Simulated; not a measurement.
Reaction (formal exchange of groups at the Se–Si bond): `[SeH][SiH]1C[SiH2]1` + `CBF` → `CB(F)[SeH]` + `C1[SiH2][SiH2]1`

Calculated with an electronic-structure code (gas phase, PBE0-D4/def2-TZVP geometries, no zero-point term in ΔE). CBS: MP2 limit from def2 TZ/QZ plus the TZ coupled-cluster correction, frozen cores. This one scheme is used for every species. For Se outer-core shells are correlated without core-valence functions, which leaves a few kJ/mol of doubt a bond. Scalar relativity is left out up to krypton. Each species was taken in one conformer, which may not be the lowest.

`[SeH][SiH]1C[SiH2]1`:

Z-matrix (Å, degrees):
```
Si
C 1 1.894
Si 1 2.245 2 53.8
Se 1 2.266 2 117.3 3 -106.1
H 1 1.482 2 115.6 3 113.4
H 2 1.089 1 116.7 3 -112.0
H 2 1.088 1 117.2 3 111.8
H 3 1.482 1 121.8 2 101.1
H 3 1.481 1 121.4 2 -101.6
H 4 1.472 1 94.2 2 -76.6
```

`CBF`:

Cartesian coordinates in Å:
```
C -0.012 0.650 0.224
B 0.015 -0.821 -0.274
F -0.144 -1.100 -1.561
H -0.173 1.384 -0.567
H 0.928 0.882 0.739
H -0.791 0.769 0.985
H 0.176 -1.764 0.454
```

`CB(F)[SeH]`:

Cartesian coordinates in Å:
```
C 0.287 0.778 -0.427
B 0.065 -0.225 0.744
F 0.514 0.082 1.958
Se -0.830 -1.953 0.628
H 1.361 0.951 -0.555
H -0.128 0.459 -1.381
H -0.149 1.748 -0.162
H -1.120 -1.840 -0.805
```

`C1[SiH2][SiH2]1`:

```xyz
9

C     0.649    0.738    0.110
Si    0.266   -0.824   -0.897
Si   -0.975    0.018    0.777
H     1.514    0.702    0.768
H     0.590    1.690   -0.413
H     1.177   -1.975   -0.693
H    -0.095   -0.615   -2.319
H    -2.198    0.813    0.520
H    -0.926   -0.547    2.146
```

| species | CCSD(T)/CBS(def2) energy (Eh) |
| --- | --- |
| `[SeH][SiH]1C[SiH2]1` | -3020.51149 |
| `CBF` | -165.10297 |
| `CB(F)[SeH]` | -2565.84504 |
| `C1[SiH2][SiH2]1` | -619.77066 |

Work out ΔE.

ΔE = (-2565.84504) + (-619.77066) − (-3020.51149) − (-165.10297) = -0.00124 Eh = -0.8 kcal/mol.

Largest T1 diagnostic among the species: 0.013.

In def2-TZVPP, CCSD(T) changes the Hartree–Fock value by −1.7 kcal/mol (the triples alone add −0.2 kcal/mol) and MP2 changes it by −0.8 kcal/mol.

Wall times of runs on species here (7 to 10 atoms): PBE0-D4/def2-TZVPP single point (4 runs), 1.7 to 4.2 s each on 2 to 4 threads; PBE0-D4/def2-TZVP relaxation (4 runs), 17 to 46 s each on 2 to 4 threads; CCSD(T)/def2-TZVPP single point (4 runs), 12 s to 3 min each on 2 to 4 threads; PBE0-D4/def2-TZVP vibrational analysis (3 runs), 48 to 75 s each on 2 threads. They ran on various AMD EPYC and Arm Neoverse processors (where recorded). Some hosts were shared with other jobs. The program was a development build.
